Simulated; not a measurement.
Reaction (ligand exchange at the In–O bond): `[CH3][In]([F])[O][SiH3]` + CH₃OH → `C[O][In]([CH3])[F]` + silanol

Computed with an electronic-structure code on PBE0-D4/def2-TZVP structures; ΔE is electronic, products minus reactants. CBS: MP2 limit from def2 TZ/QZ plus the TZ coupled-cluster correction, frozen cores. This one scheme is used for every species. DFT in def2-TZVPP. def2 core potentials past Kr. For In outer-core shells are correlated without core-valence functions, which leaves a few kJ/mol of doubt a bond. Each species was taken in one conformer, which may not be the lowest.

`[CH3][In]([F])[O][SiH3]`:

Z-matrix (Å, degrees):
```
C
In 1 2.119
H 1 1.090 2 108.7
H 1 1.089 2 109.4 3 119.5
H 1 1.088 2 109.1 3 -119.4
F 2 1.946 1 123.8 3 91.7
O 2 1.970 1 130.3 3 -88.2
Si 7 1.625 2 137.9 1 -1.7
H 8 1.489 7 110.7 2 118.5
H 8 1.497 7 111.3 2 -1.2
H 8 1.488 7 110.7 2 -121.0
```

CH₃OH:

Cartesian coordinates in Å:
```
C 0.341 -0.021 -0.101
O -0.817 0.573 0.438
H 1.137 0.721 -0.045
H 0.214 -0.305 -1.153
H 0.659 -0.906 0.465
H -1.534 -0.063 0.397
```

`C[O][In]([CH3])[F]`:

Cartesian coordinates in Å:
```
C 1.797 0.707 -1.448
O 0.804 -0.225 -1.091
In -0.383 0.032 0.456
C -1.950 -1.133 1.271
F 0.140 1.744 1.266
H 1.838 1.577 -0.783
H 1.617 1.068 -2.467
H 2.781 0.223 -1.432
H -2.685 -1.348 0.496
H -2.415 -0.576 2.083
H -1.543 -2.070 1.648
```

`O[SiH3]`:

Z-matrix (Å, degrees):
```
Si
O 1 1.648
H 1 1.489 2 111.7
H 1 1.489 2 111.7 3 120.9
H 1 1.481 2 105.9 3 -119.6
H 2 0.957 1 117.9 3 -60.5
```

```
      level  ΔE (kcal/mol)
LDA (SPW92)            1.9
  r2SCAN-D4            3.7
```

Q: What does CCSD(T)/CBS give? (Best estimate.)

A: the program gave: +4.8 kcal/mol. The listed levels differ from it by -2.9, -1.1 kcal/mol.

Largest T1 diagnostic among the species: 0.016.

From PBE to PBE0 (25 % exact exchange), in def2-TZVPP and without D4, ΔE moves by +1.3 kcal/mol. In def2-TZVPP, CCSD(T) changes the Hartree–Fock value by −2.1 kcal/mol (the triples alone add −0.4 kcal/mol) and MP2 changes it by −2.2 kcal/mol.

CCSD(T)/CBS has its own doubt, a few kJ/mol and more with outer-core shells, so smaller differences from it don't rank the levels.

Wall-clock times of runs on species here (6 to 11 atoms): PBE0-D4/def2-TZVPP single point (4 runs), 1 to 9.5 s each on 2 to 4 threads; r2SCAN-D4/def2-TZVPP single point (4 runs), 2 to 13 s each on 2 to 4 threads; PBE0-D4/def2-TZVP relaxation (4 runs), 6 s to 1.8 min each on 2 to 4 threads, plus one NVIDIA H100 GPU for one of the runs; PBE0-D4/def2-TZVP vibrational analysis (4 runs), 22 s to 3.1 min each on 2 to 4 threads, plus one NVIDIA H100 GPU for one of the runs. The processor was Arm Neoverse V2 (where recorded). Some hosts and some GPUs were shared, so the times are rough. The program was a development build.
